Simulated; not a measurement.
The numbers below are computed, except where a source is named.
Ionisation ladder of indium, from In44+ to In48+. Each ion is in the ground configuration listed by NIST, and IE = E(next ion) - E(this ion), with E = 0 for the bare nucleus. Code: a radial shooting solver on a logarithmic mesh with Libxc functionals. Model: scalar-relativistic Kohn-Sham, LDA (Slater exchange, VWN5 correlation), spin-polarised, spherical densities, finite nucleus; open shells are filled with parallel spins first (spin-orbit coupling, left out, can overturn this in heavy ions); Fermi nuclear charge, rms radius 4.6156 fm.

species  configuration  E (hartree)  IE, Delta-SCF (eV)  -e(HOMO) (eV)   HOMO  <r> HOMO (bohr)  IE, NIST (eV)       kind  error (eV)
In44+     [He] 2s2 2p1  -3291.70733              7284.4         7182.6  2p up            0.105           7442  semi-emp.      -157.6
In45+         [He] 2s2  -3024.00987              7753.5         7676.6     2s            0.121           7754  semi-emp.        -0.5
In46+         [He] 2s1  -2739.07285              7955.6         7878.5  2s up            0.120         7953.1     theory        +2.4
In47+             [He]  -2446.71147               32855          32546     1s           0.0295        32837.6     theory       +17.9
In48+              1s1  -1239.29469               33723          33411  1s up           0.0293        33750.4     theory       -27.5

Reference values: NIST Atomic Spectra Database (exp. = measured, semi-emp. = semi-empirical, theory = theoretical value adopted there). The ionisation energy per charge of the ion left behind rises most, in proportion, at In47+ ([He]), from 169.27 to 684.49 eV. Open shells are spherical and high-spin; term and fine-structure splittings are not resolved. Spin-orbit splitting is averaged out at the scalar-relativistic level.

Timing: 5 timed runs behind this took 0.04 to 0.08 s of wall time each (median 0.05 s), on one thread (processor not recorded).
